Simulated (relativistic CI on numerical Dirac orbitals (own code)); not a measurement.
## Energy levels of Es³⁷⁺

Method of calculation: Dirac-Coulomb-Breit CI, orbitals from a KLI potential per configuration, model QED (radiative potential, 1s self-energy scaled to tabulated hydrogen-like ionisation energies), unscaled Slater integrals (own radial code, finite nucleus).

Configuration list (outside the closed core [Kr] 4d10): 4f¹⁴5s², 4f¹⁴5s5p, 4f¹⁴5s5d, 4f¹⁴5s5f, 4f¹⁴5p5d, 4f¹³5s²5p, 4f¹⁴5s5g, 4f¹³5s²5d, 4f¹⁴5p², 4f¹³5p³, 4f¹³5p²5d, 4f¹⁴5d², 4f¹³5p5d², 4f¹³5d³, 4f¹⁴5f², 4f¹³5p5f², 4f¹³5d5f². Double excitations out of closed p, d and f shells are left out; levels of such configurations are missing from the list, as are those of other unlisted configurations, and high levels can miss mixing partners.

| No. | Configuration | Term | J | E (eV) | % | Landé g | Lifetime (s) |
| --- | --- | --- | --- | --- | --- | --- | --- |
| 1 | 4f¹⁴5s² | ¹S | 0 | 0.000 | 100 |  |  |
| 2 | 4f¹⁴5s5p | ³P° | 0 | 73.967 | 100 |  |  |
| 3 | 4f¹⁴5s5p | ³P° | 1 | 79.991 | 73 | 1.359 | 4.10e-11 |
| 4 | 4f¹⁴5p² | ³P | 0 | 167.936 | 69 |  | 7.07e-12 |
| 5 | 4f¹⁴5s5p | ³P° | 2 | 193.981 | 100 | 1.497 | 1.08e-07 |
| 6 | 4f¹⁴5s5p | ¹P° | 1 | 206.141 | 73 | 1.133 | 7.99e-13 |
| 7 | 4f¹⁴5p² | ³P | 1 | 282.241 | 100 | 1.498 | 1.03e-12 |
| 8 | 4f¹⁴5p² | ¹D | 2 | 283.500 | 64 | 1.161 | 1.64e-12 |
| 9 | 4f¹³5s²5p | ³D | 3 | 307.330 | 57 | 1.202 | 1.11e-08 |
| 10 | 4f¹³5s²5p | ³G | 4 | 307.898 | 43 | 1.075 | 9.86e-03 |
| 11 | 4f¹³5s²5p | ³G | 3 | 325.267 | 75 | 0.815 | 1.32e-07 |
| 12 | 4f¹³5s²5p | ³F | 2 | 326.500 | 40 | 0.906 | 7.18e-12 |
| 13 | 4f¹⁴5s5d | ³D | 1 | 327.255 | 100 | 0.496 | 5.72e-13 |
| 14 | 4f¹⁴5s5d | ³D | 2 | 330.513 | 72 | 1.113 | 5.62e-13 |
| 15 | 4f¹⁴5s5d | ³D | 3 | 349.134 | 100 | 1.330 | 1.82e-12 |
| 16 | 4f¹⁴5s5d | ¹D | 2 | 354.753 | 72 | 1.056 | 1.63e-12 |
| 17 | 4f¹⁴5p² | ³P | 2 | 404.319 | 62 | 1.307 | 5.21e-13 |
| 18 | 4f¹⁴5p5d | ³F° | 2 | 405.655 | 76 | 0.756 | 1.06e-11 |
| 19 | 4f¹⁴5p² | ¹S | 0 | 409.824 | 69 |  | 5.94e-13 |
| 20 | 4f¹⁴5p5d | ³D° | 1 | 418.049 | 53 | 0.823 | 4.26e-13 |
| 21 | 4f¹³5s²5p | ³G | 5 | 427.154 | 100 | 1.195 | 1.03e-07 |
| 22 | 4f¹³5s²5p | ¹D | 2 | 427.798 | 53 | 1.059 | 2.35e-09 |
| 23 | 4f¹³5s²5p | ¹F | 3 | 429.195 | 43 | 1.134 | 1.25e-08 |
| 24 | 4f¹³5s²5p | ³F | 4 | 430.728 | 72 | 1.176 | 9.81e-08 |
| 25 | 4f¹⁴5p5d | ³P° | 2 | 434.187 | 48 | 1.281 | 1.67e-12 |
| 26 | 4f¹⁴5p5d | ³F° | 3 | 434.380 | 52 | 1.109 | 2.29e-12 |
| 27 | 4f¹³5s²5p | ³D | 1 | 443.702 | 100 | 0.490 | 4.39e-09 |
| 28 | 4f¹³5s²5p | ³G | 4 | 445.900 | 53 | 1.032 | 1.02e-07 |
| 29 | 4f¹³5s²5p | ³F | 2 | 447.209 | 55 | 0.864 | 6.95e-09 |
| 30 | 4f¹³5s²5p | ³F | 3 | 448.423 | 49 | 0.990 | 7.30e-08 |
| 31 | 4f¹⁴5s5f | ³F° | 3 | 506.044 | 58 | 1.049 | 1.53e-12 |
| 32 | 4f¹⁴5s5f | ³F° | 2 | 507.118 | 99 | 0.669 | 1.01e-12 |
| 33 | 4f¹⁴5s5f | ³F° | 4 | 511.928 | 98 | 1.247 | 1.72e-12 |
| 34 | 4f¹⁴5s5f | ¹F° | 3 | 514.287 | 53 | 1.037 | 1.19e-12 |
| 35 | 4f¹⁴5p5d | ³D° | 2 | 530.218 | 49 | 1.027 | 3.81e-13 |
| 36 | 4f¹⁴5p5d | ³P° | 0 | 532.234 | 100 |  | 3.93e-13 |
| 37 | 4f¹⁴5p5d | ³P° | 1 | 533.425 | 62 | 1.130 | 3.83e-13 |
| 38 | 4f¹⁴5p5d | ³F° | 3 | 536.241 | 41 | 1.126 | 3.57e-13 |
| 39 | 4f¹⁴5p5d | ³F° | 4 | 546.921 | 98 | 1.247 | 8.94e-13 |
| 40 | 4f¹⁴5p5d | ³P° | 2 | 551.363 | 47 | 1.250 | 7.42e-13 |
| 41 | 4f¹³5s²5d | ³P° | 2 | 558.942 | 64 | 1.350 | 5.72e-13 |
| 42 | 4f¹³5s²5d | ³H° | 5 | 560.675 | 50 | 1.030 | 5.67e-13 |
| 43 | 4f¹⁴5p5d | ³D° | 3 | 561.737 | 50 | 1.164 | 4.73e-13 |
| 44 | 4f¹³5s²5d | ³F° | 3 | 562.420 | 42 | 1.147 | 5.58e-13 |
| 45 | 4f¹⁴5p5d | ¹P° | 1 | 562.685 | 67 | 1.038 | 6.33e-13 |
| 46 | 4f¹³5s²5d | ³G° | 4 | 563.332 | 45 | 1.068 | 5.57e-13 |
| 47 | 4f¹³5s²5d | ³H° | 4 | 578.330 | 85 | 0.832 | 5.68e-13 |
| 48 | 4f¹³5s²5d | ³P° | 1 | 578.683 | 51 | 1.020 | 5.86e-13 |
| 49 | 4f¹³5s²5d | ³F° | 2 | 579.724 | 59 | 0.848 | 5.73e-13 |
| 50 | 4f¹³5s²5d | ³G° | 3 | 581.792 | 71 | 0.843 | 5.60e-13 |
| 51 | 4f¹³5s²5d | ³H° | 6 | 581.912 | 100 | 1.162 | 1.78e-12 |
| 52 | 4f¹³5s²5d | ¹D° | 2 | 582.621 | 63 | 1.110 | 1.72e-12 |
| 53 | 4f¹³5s²5d | ³F° | 4 | 584.922 | 62 | 1.151 | 1.74e-12 |
| 54 | 4f¹³5s²5d | ¹F° | 3 | 585.000 | 50 | 1.143 | 1.68e-12 |
| 55 | 4f¹³5s²5d | ³G° | 5 | 585.455 | 82 | 1.161 | 1.74e-12 |
| 56 | 4f¹³5s²5d | ¹P° | 1 | 586.307 | 89 | 1.042 | 2.20e-13 |
| 57 | 4f¹³5s²5d | ³P° | 0 | 597.307 | 100 |  | 1.82e-12 |
| 58 | 4f¹³5p³(2P°) | ³G | 5 | 599.605 | 52 | 1.201 |  |
| 59 | 4f¹³5s²5d | ³D° | 1 | 599.928 | 55 | 0.912 | 1.22e-12 |
| 60 | 4f¹³5p³(2P°) | ³D | 2 | 600.261 | 31 | 1.051 |  |
| 61 | 4f¹³5s²5d | ³H° | 5 | 600.654 | 49 | 1.027 | 1.78e-12 |
| 62 | 4f¹³5p³(4S°) | ³F | 3 | 601.514 | 35 | 1.135 |  |
| 63 | 4f¹³5s²5d | ³D° | 2 | 601.612 | 50 | 1.000 | 1.76e-12 |
| 64 | 4f¹³5s²5d | ³F° | 3 | 602.946 | 49 | 1.011 | 1.76e-12 |
| 65 | 4f¹³5p³(2P°) | ³F | 4 | 603.092 | 50 | 1.181 |  |
| 66 | 4f¹³5s²5d | ³G° | 4 | 603.406 | 53 | 1.027 | 1.74e-12 |
| 67 | 4f¹³5p³(2P°) | ³D | 1 | 616.749 | 60 | 0.474 |  |
| 68 | 4f¹³5p³(2P°) | ³G | 4 | 618.945 | 26 | 1.038 |  |
| 69 | 4f¹³5p³(2P°) | ³F | 2 | 620.118 | 48 | 0.865 |  |
| 70 | 4f¹³5p³(2P°) | ³F | 3 | 621.369 | 33 | 0.995 |  |

Energies count from the lowest computed level; ° marks odd parity; lifetimes are radiative, by E1, M1, E2, M2, E3 decay to levels of this space only; some are left blank where a channel outside the calculation adds to the decay or the decay crosses a small, uncertain gap. Percentages are summed over parent terms; the parents shown are those of the largest component, closed shells are left out there.

The mean weight of the leading LS term, summed over parents, in these 70 levels is 65 %, and that of the leading jj configuration (from the same eigenvectors) 97 %, so jj coupling describes them better and the LS labels are nominal.

At this charge energies of transitions that change n are usually good to better than 1 %, and those within a shell (Δn = 0) to a few per cent.

LS names give the leading component of a level, which can be under half, so a name can repeat, a term be missing and a line seem to break the LS rules.

The calculation behind this took 4.7 s (wall time) on one thread of Arm Neoverse N1. The host was shared with other jobs.
